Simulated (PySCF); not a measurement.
C4H9NO2.
Atom-mapped SMILES: `[CH3:1][C:2]([CH3:3])([CH3:4])[N+:5](=[O:6])[O-:7]` (hydrogens: H8, H9, H10 on C1; H11, H12, H13 on C3; H14, H15, H16 on C4)

The geometry is computed with GFN2-xTB (gas phase).

Some entries are withheld. Bonds in one row agree within 0.01 Å.

| coordinate | value |
| --- | --- |
| C1–C2, C2–C3, C2–C4 | ? |
| C2–N5 | ? |
| N5=O6, N5–O7 | ? |
| C1–H8 and 8 like bonds | 1.087 Å |
| C1–C2–C3 | ? |
| C1–C2–N5 | ? |
| C4–C2–N5 | ? |
| C2–N5–O6 | 118.5° |
| O6–N5–O7 | ? |

Question: Estimate the withheld lengths and angles.

Answer: 
- C1–C2, C2–C3, C2–C4 = 1.525 Å, drawn single (methyl carbon to sp3 carbon bound to nitrogen); equal to the sum of covalent radii, 1.52 Å.
- C2–N5 = 1.500 Å, drawn single (sp3 carbon bound to nitrogen to nitro nitrogen); 0.03 Å above the sum of covalent radii, 1.47 Å.
- N5=O6, N5–O7 = 1.207 Å, drawn with different orders but equal in length (nitro nitrogen to nitro oxygen); 0.16 Å below the sum of covalent radii, 1.37 Å.
- C1–C2–C3 = 111.0°, at the sp3 carbon bound to nitrogen; the outer atoms are 2.517 Å apart.
- C1–C2–N5 = 106.2°, at the sp3 carbon bound to nitrogen; the outer atoms are 2.421 Å apart.
- C4–C2–N5 = 109.2°, at the sp3 carbon bound to nitrogen; the outer atoms are 2.462 Å apart.
- O6–N5–O7 = 125.0°, at the nitro nitrogen; the outer atoms are 2.140 Å apart.

Radii are Cordero's, carbon taken as 0.76, 0.73 or 0.69 Å for four, three, and two or fewer neighbours.

Stationary, but not proved a minimum.

Conformer computed: `[CH3:1][C:2]([CH3:3])([CH3:4])[N+:5](=[O:6])[O-:7]`: C1–C2–N5–O6 120°.

Cost: the TDDFT B3LYP/def2-SVPD run behind this (16 atoms in its input) took 34 s of wall time on one thread (processor not recorded).
